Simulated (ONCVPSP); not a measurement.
# How hard is this technetium ONCV potential?

Tc, optimised norm-conserving Vanderbilt (ONCV), made with ONCVPSP 4.0.1 (LDA (Perdew-Zunger), fully relativistic). Core [Kr], reference 4d6 5s1. Waves: 5s: rc 2.55 bohr, ncon 5, nbas 9, qcut 2.7 1/bohr, 1 projector; p scattering state at 0.21 Ha: rc 2.45 bohr, ncon 4, nbas 7, qcut 4 1/bohr, 3 projectors, debl 1.9 Ha; 4d: rc 2.20 bohr, ncon 5, nbas 10, qcut 6.6 1/bohr, 2 projectors, debl 1.4 Ha. Local part: polynomial inside 1.70 bohr (lpopt 4, dvloc0 1 Ha). Core correction: none.

Open shells are filled in proportion to 2j + 1.

Problem. For each optimised wave give the share of its norm inside rc, the residual kinetic energy above qcut (Ha) and the cutoffs (Ha) for errors of 10, 1, 0.1 and 0.01 mHa per electron.

Solution.

```
               wave  norm inside rc  residual KE  10 mHa  1 mHa  0.1 mHa  0.01 mHa
                 5s           0.258      2.6e-04     1.8    2.9     11.6      33.0
p projector 1 j=3/2           0.077      2.4e-04     0.9    6.0     14.7      24.9
p projector 2 j=3/2           0.162      9.6e-03     7.9   21.4     33.0      41.6
p projector 3 j=3/2           0.126      5.6e-02     9.6   18.3     41.2      48.9
p projector 1 j=1/2           0.102      3.1e-04     0.7    6.4     18.6      25.5
p projector 2 j=1/2           0.162      1.4e-02     8.6   26.0     33.5      43.4
p projector 3 j=1/2           0.130      7.1e-02     9.9   19.1     41.6      49.4
           4d j=5/2           0.728      1.2e-05    13.3   16.7     19.4      23.7
d projector 2 j=5/2           0.118      3.0e-05    13.2   17.2     20.2      28.7
           4d j=3/2           0.740      1.3e-05    13.4   16.8     19.4      24.1
d projector 2 j=3/2           0.119      3.3e-05    13.3   17.3     20.3      29.3
```

The occupied waves need 17 Ha and 19 Ha for 1 and 0.1 mHa. Note: ghosts flagged at negative energy: p3/2 at -46.0 eV, p1/2 at -48.4 eV; no localised positive-energy state flagged. A true bound ghost makes a file unfit for plane-wave use. 4 of 4 tests not solved or not reliable.

Time and hardware: the ONCVPSP run behind this took 5.2 s of wall time on one thread (processor not recorded).
